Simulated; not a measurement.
Values are calculated unless marked as measured or tabulated.
Ionisation ladder of hafnium, from Hf44+ to Hf65+. Each ion is in the ground configuration listed by NIST, and IE = E(next ion) - E(this ion). Level of theory: non-relativistic Kohn-Sham, TPSS, spin-polarised, spherical densities, point nucleus; open shells are filled with parallel spins first (spin-orbit coupling, left out, can overturn this in heavy ions); meta-GGA in the generalised Kohn-Sham scheme; relativity is left out, which matters for an element this heavy (a radial shooting solver on a logarithmic mesh with Libxc functionals).

species	configuration	E (hartree)	IE, Delta-SCF (eV)	IE, NIST (eV)	kind	error (eV)
Hf44+	[Ar] 3d10	-13026.4988	3758.8	3741	theory	+17.8
Hf45+	[Ar] 3d9	-12888.3653	3878.9	3858	theory	+20.9
Hf46+	[Ar] 3d8	-12745.8171	4000.0	3984	theory	+16.0
Hf47+	[Ar] 3d7	-12598.8187	4122.0	4118	theory	+4.0
Hf48+	[Ar] 3d6	-12447.3394	4244.5	4246	theory	-1.5
Hf49+	[Ar] 3d5	-12291.3569	4405.7	4372	theory	+33.7
Hf50+	[Ar] 3d4	-12129.4517	4533.5	4573	theory	-39.5
Hf51+	[Ar] 3d3	-11962.8492	4662.2	4703	theory	-40.8
Hf52+	[Ar] 3d2	-11791.5161	4791.7	4846	theory	-54.3
Hf53+	[Ar] 3d1	-11615.4240	4921.8	4980	theory	-58.2
Hf54+	[Ar]	-11434.5524	5281.5	5350	theory	-68.5
Hf55+	[Ne] 3s2 3p5	-11240.4627	5392.1	5468	theory	-75.9
Hf56+	[Ne] 3s2 3p4	-11042.3062	5500.6	5595	theory	-94.4
Hf57+	[Ne] 3s2 3p3	-10840.1634	5648.0	5713	theory	-65.0
Hf58+	[Ne] 3s2 3p2	-10632.6044	5761.1	6149	theory	-387.9
Hf59+	[Ne] 3s2 3p1	-10420.8867	5872.0	6284	theory	-412.0
Hf60+	[Ne] 3s2	-10205.0937	6102.3	6545	theory	-442.7
Hf61+	[Ne] 3s1	-9980.8372	6220.6	6674	theory	-453.4
Hf62+	[Ne]	-9752.2357	14545.8	14678	theory	-132.2
Hf63+	[He] 2s2 2p5	-9217.6870	14846.2	14999	theory	-152.8
Hf64+	[He] 2s2 2p4	-8672.1005	15138.5	15351	theory	-212.5
Hf65+	[He] 2s2 2p3	-8115.7712	15545.7	15680	theory	-134.3

Reference values: NIST Atomic Spectra Database (exp. = measured, semi-emp. = semi-empirical, theory = theoretical value adopted there). The ionisation energy per charge of the ion left behind rises most, in proportion, at Hf62+ ([Ne]), from 100.33 to 230.89 eV. Relativity is left out here, which matters for elements this heavy. Open shells are spherical and high-spin; term and fine-structure splittings are not resolved.

Time and hardware: 23 timed runs behind this took 0.05 to 0.12 s of wall time each (median 0.09 s), on one thread (processor not recorded).
